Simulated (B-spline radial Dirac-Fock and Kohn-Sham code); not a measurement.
## Relativistic shifts of the levels of Ra⁷⁶⁺

System: the Ra⁷⁶⁺ ion, configuration 1s2 2s2 2p6 3s2.

Both columns are ΔSCF binding energies of the configuration average from an atomic code on a B-spline grid: non-relativistic Hartree-Fock with a point nucleus, and Dirac-Fock with a finite nucleus and the Coulomb interaction alone, averaged over the two j levels with weights 2j+1.

```tsv
shell	Hartree-Fock (eV)	Dirac-Fock (eV)	shift (eV)	shift (%)
1s	99277.9	112007.7	+12729.83	+12.82
2s	22643.3	26352.8	+3709.49	+16.38
2p	22160.9	23574.6	+1413.70	+6.38
3s	9561.1	10741.8	+1180.65	+12.35
```

Relativity binds 1s, 2s, 2p, 3s more strongly, among those listed most of all 2s in relative terms.

Values without a named source are computed, but for edge energies of neutral atoms, which are taken from tables.
